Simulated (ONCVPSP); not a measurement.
**Building the ONCV potential for antimony (Sb) (PBE, fully relativistic).**

ONCVPSP 4.0.1 input, shortened (lines: element, Z, core and valence counts, functional; n l f; lmax; l rc ep ncon nbas qcut; lloc lpopt rc5 dvloc0; l nproj debl; icmod fcfact rcfact), PBE, fully relativistic:

```
  Sb 51.00    9    2        4      upf
    1    0    2.00
    2    0    2.00
    2    1    6.00
    3    0    2.00
    3    1    6.00
    3    2   10.00
    4    0    2.00
    4    1    6.00
    4    2   10.00
    5    0    2.00
    5    1    3.00
    2
    0    1.90    0.00    3    6    3.00
    1    2.15    0.00    3    6    3.80
    2    1.80    0.02    3    7    4.50
    4    5    1.75    2.00
    0    1    3.80
    1    1    4.00
    2    1    1.40
    1    0.40    0.00
```

Open shells are filled in proportion to 2j + 1.

All-electron outer shells of the reference configuration (PBE, scalar-relativistic, ld1.x):

| shell | level (eV) | outermost node (bohr) | outermost maximum (bohr) |
| --- | --- | --- | --- |
| 4p | -101.79 | 0.39 | 0.76 |
| 4d | -33.51 | 0.38 | 0.84 |
| 5s | -12.83 | 0.95 | 1.90 |
| 5p | -4.83 | 1.04 | 2.35 |

Task: Is a potential produced?

Result: No. ONCVPSP 4.0.1 stopped with "ERROR pspot: first pseudo wave function has node, program will stop": the optimised pseudo-wave of the first projector has a node, so the radial equation cannot be inverted for a potential. It happened in the d channel.

Time and hardware: the ONCVPSP run behind this lasted 1.2 s of wall time on one thread (processor not recorded).
